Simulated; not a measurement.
`FC(F)O[SiH3]` and `FCO[SiH3]` differ in one atom or group.

PBE0-D4/def2-TZVP geometries, multiplicity 1. Each molecule was computed in one conformer, which needn't be the lowest.

| property | `FC(F)O[SiH3]` |
| --- | --- |
| LUMO energy (B3LYP/def2-TZVPP) / eV | -0.09 |
| HOMO–LUMO gap (PBE/def2-TZVPP) / eV | 7.09 |
| zero-point energy (PBE0-D4/def2-TZVP) / kJ/mol | 139.1 |
| LUMO energy (PBE/def2-TZVPP) / eV | -0.75 |
| HOMO–LUMO gap (PBE0/def2-TZVPP) / eV | 9.50 |
| ideal-gas entropy at 298 K and 1 bar (rigid rotor, harmonic PBE0-D4/def2-TZVP) / J/(mol·K) | 334 |

**Question.** What does the change do to each property? (Estimate.)

**Answer.** Computed: 
| property | `FCO[SiH3]` | shift |
| --- | --- | --- |
| LUMO energy (B3LYP/def2-TZVPP) / eV | -0.02 | 0.07 |
| HOMO–LUMO gap (PBE/def2-TZVPP) / eV | 6.59 | -0.50 |
| zero-point energy (PBE0-D4/def2-TZVP) / kJ/mol | 159.1 | 20.0 |
| LUMO energy (PBE/def2-TZVPP) / eV | -0.68 | 0.07 |
| HOMO–LUMO gap (PBE0/def2-TZVPP) / eV | 9.03 | -0.47 |
| ideal-gas entropy at 298 K and 1 bar (rigid rotor, harmonic PBE0-D4/def2-TZVP) / J/(mol·K) | 316 | -18 |

With PBE0 the HOMO rises by 0.54 eV and the LUMO rises by 0.07 eV, so the gap narrows by about 0.47 eV. PBE moves the HOMO by 0.57 eV and ωB97M-V by 0.49 eV. Modes under 60 cm⁻¹, often nearly free rotors, make the harmonic entropy too high.

B3LYP here is the variant with VWN-RPA as its local correlation; programs differ in this.

Positive LUMOs are unbound, so they and the gaps depend on the basis.

Wall times of runs on species here (9 atoms): PBE0-D4/def2-TZVPP single point (2 runs), 3.3 to 4.9 s each; B97M-V/def2-TZVPP single point (2 runs), 10 to 11 s each; wB97M-V/def2-TZVPP single point (2 runs), 13 to 15 s each; PBE0-D4/def2-TZVP relaxation (2 runs), 45 to 72 s each; PBE0-D4/def2-TZVP vibrational analysis (2 runs), 2 to 3.5 min each. They ran on 2 to 4 threads of Arm Neoverse V1 or Intel Xeon at 2.5 GHz. The hosts were shared with other jobs. The program was a development build.
